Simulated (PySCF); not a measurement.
Isomers of C10H15N.

All values: PBE0/pcSseg-1 (PySCF) at PBE0-D3(BJ)/def2-SVP geometries, gas phase, one conformer each.

Question: Rank by dipole moment, highest first.
A. `[CH3:1][CH2:2][N:3]([CH2:4][CH3:5])[c:6]1[cH:7][cH:8][cH:9][cH:10][cH:11]1` with C1–C2–N3–C4 91°, C2–N3–C4–C5 93°, C2–N3–C6–C7 5°
B. `[CH3:1][CH2:2][N:3]([CH3:4])[c:5]1[cH:6][cH:7][c:8]([CH3:9])[cH:10][cH:11]1` with C1–C2–N3–C4 88°, C2–N3–C5–C6 -3°
C. `[CH2:1]=[CH:2][C:3]1=[CH:4][CH2:5][CH2:6][CH2:7][N:8]1[CH:9]1[CH2:10][CH2:11]1` with C1–C2–C3–C4 42°, C7–N8–C9–C10 -137°, C3–C4–C5–C6 12°, C4–C5–C6–C7 -42°, C5–C6–C7–N8 60°, C6–C7–N8–C9 159°
D. `Cc1cccc(C)c1N(C)C`

Answer: A (2.17 D), B (1.81 D), C (1.16 D), D (0.92 D).

All values together:

```
           SMILES  μ (D)  HOMO (eV)  LUMO (eV)  lowest IAO charge (e)  highest IAO charge (e)  lowest Hirshfeld charge (e)  highest Hirshfeld charge (e)
  CCN(CC)c1ccccc1   2.17      -5.41       0.07             -0.420 (C)              +0.147 (H)                   -0.121 (C)                    +0.052 (C)
Cc1cccc(C)c1N(C)C   0.92      -5.76       0.02             -0.414 (C)              +0.153 (H)                   -0.121 (C)                    +0.047 (H)
CCN(C)c1ccc(C)cc1   1.81      -5.28       0.10             -0.423 (C)              +0.146 (H)                   -0.122 (C)                    +0.050 (H)
C=CC1=CCCCN1C1CC1   1.16      -5.25      -0.24             -0.309 (C)              +0.159 (H)                   -0.098 (C)                    +0.049 (H)
```

Conformers: `[CH3:1][CH2:2][N:3]([CH2:4][CH3:5])[c:6]1[cH:7][cH:8][cH:9][cH:10][cH:11]1` with C1–C2–N3–C4 91°, C2–N3–C4–C5 93°, C2–N3–C6–C7 5°; `[CH3:1][CH2:2][N:3]([CH3:4])[c:5]1[cH:6][cH:7][c:8]([CH3:9])[cH:10][cH:11]1` with C1–C2–N3–C4 88°, C2–N3–C5–C6 -3°; `[CH2:1]=[CH:2][C:3]1=[CH:4][CH2:5][CH2:6][CH2:7][N:8]1[CH:9]1[CH2:10][CH2:11]1` with C1–C2–C3–C4 42°, C7–N8–C9–C10 -137°, C3–C4–C5–C6 12°, C4–C5–C6–C7 -42°, C5–C6–C7–N8 60°, C6–C7–N8–C9 159°.

Cost: 4 timed runs behind this (PBE0/pcSseg-1 NMR shielding; inputs of 26 atoms) needed 35 to 82 s of wall time each, on 2 threads of various AMD EPYC and Intel Xeon processors. The hosts were shared with other jobs.
